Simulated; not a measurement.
Geometry optimisation, UHF/def2-SVP.

input.yaml

```yaml
crystal:
  periodic: [false, false, false]
  atoms:
    - { symbol: "N", position_ang: [-0.49268, 1.41949, -0.99902] }
    - { symbol: C, position_ang: [-0.00724, 0.3244, -0.77294] }
    - { symbol: Al, position_ang: [0.2208, -0.79716, 0.84283] }
    - { symbol: F, position_ang: [0.98672, -2.2137, 0.50227] }
    - { symbol: H, position_ang: [-0.54935, 1.89639, -1.89102] }
    - { symbol: H, position_ang: [-0.15824, -0.62942, 2.31787] }
magnetization:
  spin_polarized: true
  initial_magnetization: 1
basis:
  gaussian: { orbitals: def2-SVP }
hamiltonian:
  xc: hf
relax:
  f_tol: 0.015
  max_steps: 40
```

Run as:

```bash
$ dft run input.yaml --threads 1 --pin off --max-ram 2048MiB --backend cpu --events-out ev --progress --plain --runs-dir out
```

Where does it end, and by what steps?

The forces met the threshold. After 18 steps the energy has fallen by 0.314 eV; N1 moved furthest, 0.49 Å.

```
step  energy less start (eV)  largest force component (eV/Å)  accepted
   0                  0.0000                           0.932       yes
   1                 -0.0660                           0.746       yes
   2                 -0.1137                           0.313       yes
   3                 -0.1209                           0.121       yes
   4                 -0.0264                           2.710        no
   5                 -0.1309                           0.265       yes
   6                 -0.1417                           0.960       yes
   7                 -0.2076                           1.202       yes
   8                 -0.2415                           0.846       yes
   9                 -0.3042                           0.401       yes
  10                 -0.3099                           0.117       yes
  11                 -0.3123                           0.137       yes
  12                 -0.3126                           0.141       yes
  13                 -0.3114                           0.080        no
  14                 -0.3130                           0.184       yes
  15                 -0.3135                           0.036       yes
  16                 -0.3135                           0.025       yes
  17                 -0.3136                           0.018       yes
  18                 -0.3136                           0.012       yes
```

```xyz
6
Properties=species:S:1:pos:R:3
N -0.055 1.499 -1.194
C -0.084 0.530 -0.461
Al 0.234 -0.802 0.850
F 1.051 -2.151 0.362
H -0.816 1.623 -1.856
H -0.330 -0.699 2.299
```

Whether the end is a true minimum wasn't checked by a vibrational analysis.

Run time: 38 s on 1 thread of Arm Neoverse V1 (shared host), peak memory 0.14 GiB.
